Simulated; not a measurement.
Values are calculated unless marked as measured or tabulated.
Polarisability of the radium ion Ra8+, [Hg], at imaginary frequency. Code: a radial shooting solver on a logarithmic mesh with Libxc functionals. Model: scalar-relativistic Kohn-Sham, LDA (Slater exchange, Perdew-Wang correlation), spin-polarised, spherical densities, finite nucleus; Fermi nuclear charge, rms radius 5.7211 fm. Response by self-consistent Sternheimer equations with the Hartree and adiabatic LDA kernel, the relativistic mass of each level held fixed and spin-orbit coupling left out.

| w (hartree) | alpha1(iw) (bohr^3) | alpha2(iw) (bohr^5) |
|---|---|---|
| 0.00266 | 3.126 | 4.141 |
| 0.0143 | 3.126 | 4.141 |
| 0.0360 | 3.123 | 4.140 |
| 0.0697 | 3.116 | 4.137 |
| 0.118 | 3.097 | 4.128 |
| 0.186 | 3.056 | 4.109 |
| 0.280 | 2.973 | 4.069 |
| 0.413 | 2.819 | 3.989 |
| 0.605 | 2.561 | 3.830 |
| 0.892 | 2.184 | 3.530 |
| 1.35 | 1.722 | 3.007 |
| 2.12 | 1.236 | 2.233 |
| 3.59 | 0.7537 | 1.351 |
| 6.94 | 0.3309 | 0.5923 |
| 17.5 | 0.08604 | 0.1337 |

Static values: alpha1 = 3.126 bohr^3 (0.4632 angstrom^3; uncoupled 5.506), alpha2 = 4.141 bohr^5, alpha3 = 14.07 bohr^7. C6 = 12.24, C8 = 96.59, triple-dipole C9 = 25.53 atomic units. One-pole (London) frequency 4 C6 / (3 alpha1^2) = 1.669 hartree, against 4.470 for minus the highest occupied eigenvalue.

The run behind this took 1.5 s (wall time) on one thread (processor not recorded).
